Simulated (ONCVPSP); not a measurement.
## PBE ONCV dataset for niobium, scalar-relativistic all-electron reference.

Input for ONCVPSP 4.0.1:

```
# ATOM AND REFERENCE CONFIGURATION
# atsym  z   nc   nv     iexc    psfile
  Nb 41.00    6    3        4      upf
#
#   n    l    f
    1    0    2.00
    2    0    2.00
    2    1    6.00
    3    0    2.00
    3    1    6.00
    3    2   10.00
    4    0    2.00
    4    1    6.00
    4    2    5.00
#
# PSEUDOPOTENTIAL AND OPTIMIZATION
# lmax
    3
#
#   l,   rc,      ep,       ncon, nbas, qcut
    0    1.75    0.00    4    7    9.10
    1    1.75    0.00    3    8    8.20
    2    2.10    0.00    4    9    6.40
    3    1.75    0.43    3    7    5.50
#
# LOCAL POTENTIAL
# lloc, lpopt,  rc(5),   dvloc0
    3    5    1.75    0.00
#
# VANDERBILT-KLEINMAN-BYLANDER PROJECTORs
# l, nproj, debl
    0    2    1.10
    1    3    3.30
    2    1    3.20
    3    0    2.40
#
# MODEL CORE CHARGE
# icmod, fcfact, rcfact
    3    5.00    1.80
#
# LOG DERIVATIVE ANALYSIS
# epsh1, epsh2, depsh
   -4.00    5.00    0.02
#
# OUTPUT GRID
# rlmax, drl
    6.00    0.01
#
# TEST CONFIGURATIONS
# ncnf
    4
# nvcnf
#   n    l    f
    4
    4    0    2.00
    4    1    6.00
    4    2    4.00
    5    0    1.00
#
    3
    4    0    2.00
    4    1    6.00
    4    2    4.00
#
    3
    4    0    2.00
    4    1    6.00
    4    2    3.00
#
    3
    4    0    2.00
    4    1    6.00
    4    2    2.00
#
```

Command:

```bash
oncvpsp.x < Nb.dat > Nb.out
```

Output (shortened: citation, most of the input echo, consistency checks and plot data are left out):

```
ONCVPSP  (Optimized Norm-Conservinng Vanderbilt PSeudopotential)
scalar-relativistic version 4.0.1

#   n    l    f        energy (Ha)
    1    0    2.00    -6.9113876E+02
    2    0    2.00    -9.6612283E+01
    2    1    6.00    -8.6257830E+01
    3    0    2.00    -1.6062420E+01
    3    1    6.00    -1.2677361E+01
    3    2   10.00    -7.1443353E+00
    4    0    2.00    -2.0798882E+00
    4    1    6.00    -1.2062030E+00
    4    2    5.00    -7.0232966E-02

Reference configufation results
  iterations    32
  all-electron total energy (Ha)   -3.81956543D+03

Begin loop to  construct optimized pseudo wave functions
and semi-local pseudopoentials for all angular momenta

WARNING wellstate: negative energy specified for n= 5 l=  0
WARNING scattering state with energy  0.25000000
WARNING will be used for the first projector

   Wellstate for l =  0  n =  6
     eigenvalue =   0.2500
     asymptotic potential =   0.7500
     half-point radius =  8.4237

Calculating optimized projector #   1

 for l=   0

    Fraction of norm inside rc  0.916125
    Optimizing pswf for qcut=   9.09 a_B^-1,  ecut=  41.34 Ha
    Residual kinetic energy error=  5.24D-08 Ha

    Energy error per electron        Cutoff
         Ha          eV             Ha
         0.01000     0.27211       18.59
         0.00100     0.02721       24.36
         0.00010     0.00272       29.20
         0.00001     0.00027       33.28

Calculating optimized projector #   2

 for l=   0

    Fraction of norm inside rc  0.031839
    Optimizing pswf for qcut=   9.09 a_B^-1,  ecut=  41.34 Ha
    Residual kinetic energy error=  8.07D-09 Ha

    Energy error per electron        Cutoff
         Ha          eV             Ha
         0.01000     0.27211       12.58
         0.00100     0.02721       19.84
         0.00010     0.00272       25.60
         0.00001     0.00027       30.58

   Wellstate for l =  1  n =  6
     eigenvalue =   2.0938
     asymptotic potential =   2.5938
     half-point radius =  3.3731

   Wellstate for l =  1  n =  7
     eigenvalue =   5.3938
     asymptotic potential =   5.8938
     half-point radius =  3.0454

Calculating optimized projector #   1

 for l=   1

    Fraction of norm inside rc  0.832306
    Optimizing pswf for qcut=   8.21 a_B^-1,  ecut=  33.68 Ha
    Residual kinetic energy error=  1.20D-07 Ha

    Energy error per electron        Cutoff
         Ha          eV             Ha
         0.01000     0.27211        8.14
         0.00100     0.02721       17.65
         0.00010     0.00272       23.56
         0.00001     0.00027       27.59

Calculating optimized projector #   2

 for l=   1

    Fraction of norm inside rc  0.107604
    Optimizing pswf for qcut=   8.21 a_B^-1,  ecut=  33.68 Ha
    Residual kinetic energy error=  5.82D-07 Ha

    Energy error per electron        Cutoff
         Ha          eV             Ha
         0.01000     0.27211        8.50
         0.00100     0.02721       19.35
         0.00010     0.00272       25.39
         0.00001     0.00027       29.45

Calculating optimized projector #   3

 for l=   1

    Fraction of norm inside rc  0.121811
    Optimizing pswf for qcut=   8.21 a_B^-1,  ecut=  33.68 Ha
    Residual kinetic energy error=  1.77D-05 Ha

    Energy error per electron        Cutoff
         Ha          eV             Ha
         0.01000     0.27211       12.50
         0.00100     0.02721       24.40
         0.00010     0.00272       30.38
         0.00001     0.00027       35.81

Calculating optimized projector #   1

 for l=   2

    Fraction of norm inside rc  0.507664
    Optimizing pswf for qcut=   6.40 a_B^-1,  ecut=  20.48 Ha
    Residual kinetic energy error=  4.27D-06 Ha

    Energy error per electron        Cutoff
         Ha          eV             Ha
         0.01000     0.27211       10.95
         0.00100     0.02721       14.45
         0.00010     0.00272       17.18
         0.00001     0.00027       19.80

   Wellstate for l =  3  n =  4
     eigenvalue =   0.4300
     asymptotic potential =   0.9300
     half-point radius =  6.7069

Calculating optimized projector #   1

 for l=   3

    Fraction of norm inside rc  0.012582
    Optimizing pswf for qcut=   5.50 a_B^-1,  ecut=  15.14 Ha
    Residual kinetic energy error=  1.20D-04 Ha

    Energy error per electron        Cutoff
         Ha          eV             Ha
         0.01000     0.27211        4.28
         0.00100     0.02721       10.42
         0.00010     0.00272       15.84
         0.00001     0.00027       64.49

Construct Vanderbilt / Kleinmman-Bylander projectors

B matrix Hermiticity error, ll=   0
   1   2   -1.5488E-04

  Orthonormal projector coefficients  9.1462E+00  1.6232E+00

B matrix Hermiticity error, ll=   1
   1   2   -3.4923E-04
   1   3    5.6342E-04
   2   3    2.3799E-04

  Orthonormal projector coefficients  3.9800E+00 -1.6201E+00  1.5639E+00

Model core correction analysis
  based on d2Exc/dn_idn_j

d2excae - all-electron derivatives

   -3.373551D-02   -2.951100D-02   -1.206931D-02
   -2.951124D-02   -2.766622D-02   -1.388257D-02
   -1.206947D-02   -1.388262D-02   -1.687134D-02

d2excps - pseudofunction derivatives with no core correction

   -3.877567D-02   -3.307886D-02   -1.288707D-02
   -3.307956D-02   -2.996442D-02   -1.436600D-02
   -1.288739D-02   -1.436605D-02   -1.711912D-02

rms 2nd derivative error    2.538896E-03

rmatch, rhocmatch    0.7948    9.2833

Teter function model core charge with specified parameters

d2excps - pseudofunction derivatives with core correction

   -2.377222D-02   -2.141729D-02   -9.843287D-03
   -2.141731D-02   -2.070369D-02   -1.180713D-02
   -9.843241D-03   -1.180705D-02   -1.614123D-02

rms 2nd derivative error    5.752523E-03

Pseudoatom total energy  -57.445401

Diagnostic tests using Vanderbilt-Kleinman-Bylander pseudopotentials
  1 or more projectors used as specified by nproj input data

   l    rcore       rmatch      e in        delta e   norm test  slope test

   0   1.7505635   1.8037144  -2.0798882   0.0000397   1.0001228   1.0001353
   0   1.7505635   1.8037144   0.2500000   0.0001551   1.0001626   1.0001626

   1   1.7505635   1.8037144  -1.2062030   0.0000569   1.0001827   1.0002359
   1   1.7505635   1.8037144   2.0937970   0.0002298   1.0002773   1.0002773
   1   1.7505635   1.8037144   5.3937970   0.0001457   1.0003650   1.0003650

   2   2.1072462   2.1712268  -0.0702330   0.0000003   1.0000010   1.0000020

   3   1.7505635   1.8037144   0.4300000  -0.0001988   0.9999677   0.9999677

 Testing for bound ghosts
   n   l    E NL Schr. Eq   E Basis Diag.   E Cutoff

   1   0       -2.079848       -2.079289     61.96

   2   1       -1.206146       -1.206201    129.19

   3   2       -0.070233       -0.063397     77.47

 Testing for highly-localized positive-energy ghosts
       l    <radius>/rc     E Basis Diag.   E Cutoff

       0        0.895121       14.951111     61.96  WARNING - GHOST(+)

Test configuration 0

   n   l     f        eae           eps        diff
   1   0  2.0000 -691.13875706
   2   0  2.0000  -96.61228258
   2   1  6.0000  -86.25782960
   3   0  2.0000  -16.06242013
   3   1  6.0000  -12.67736053
   3   2 10.0000   -7.14433534
   4   0  2.0000   -2.07988816   -2.07984841    3.97D-05
   4   1  6.0000   -1.20620299   -1.20614606    5.69D-05
   4   2  5.0000   -0.07023297   -0.07023269    2.76D-07

    Total energies and differences
      AE_ref= -3.81956543D+03  AE_tst= -3.81956543D+03  dif=  0.00D+00
      PS_ref= -5.74454012D+01  PS_tst= -5.74454012D+01  dif=  7.11D-13
      PSP excitation error= -7.11D-13

Test configuration 1

   n   l     f        eae           eps        diff
   1   0  2.0000 -691.20290143
   2   0  2.0000  -96.68177154
   2   1  6.0000  -86.32691751
   3   0  2.0000  -16.13122659
   3   1  6.0000  -12.74619995
   3   2 10.0000   -7.21355889
   4   0  2.0000   -2.14593718   -2.14534204    5.95D-04
   4   1  6.0000   -1.26862757   -1.26835643    2.71D-04
   4   2  4.0000   -0.11173118   -0.11189507   -1.64D-04
   5   0  1.0000   -0.14633998   -0.14621278    1.27D-04

    Total energies and differences
      AE_ref= -3.81956543D+03  AE_tst= -3.81961209D+03  dif= -4.67D-02
      PS_ref= -5.74454012D+01  PS_tst= -5.74919788D+01  dif= -4.66D-02
      PSP excitation error= -8.19D-05

Test configuration 2

   n   l     f        eae           eps        diff
   1   0  2.0000 -691.43928562
   2   0  2.0000  -96.91438472
   2   1  6.0000  -86.55977926
   3   0  2.0000  -16.36471742
   3   1  6.0000  -12.97966768
   3   2 10.0000   -7.44673710
   4   0  2.0000   -2.38164956   -2.38158666    6.29D-05
   4   1  6.0000   -1.50567377   -1.50568274   -8.97D-06
   4   2  4.0000   -0.34208150   -0.34227825   -1.97D-04

    Total energies and differences
      AE_ref= -3.81956543D+03  AE_tst= -3.81936817D+03  dif=  1.97D-01
      PS_ref= -5.74454012D+01  PS_tst= -5.72480887D+01  dif=  1.97D-01
      PSP excitation error= -5.01D-05

Test configuration 3

psatom: WARNING lschvkbb convergence error n,l,iter=   3   2   3
ea(ii),et,emin,emax -7.023269E-02 -7.725596E-02 -7.725596E-02 -7.725596E-02
run_config: WARNING for fully non-local PS atom, stg. 1
 WARNING no output for configuration 4

Test configuration 4

psatom: WARNING lschvkbb convergence error n,l,iter=   3   2   3
ea(ii),et,emin,emax -7.023269E-02 -7.725596E-02 -7.725596E-02 -7.725596E-02
run_config: WARNING for fully non-local PS atom, stg. 1
 WARNING no output for configuration 5
```

The run took about 4.8 s on one core of a shared server CPU.
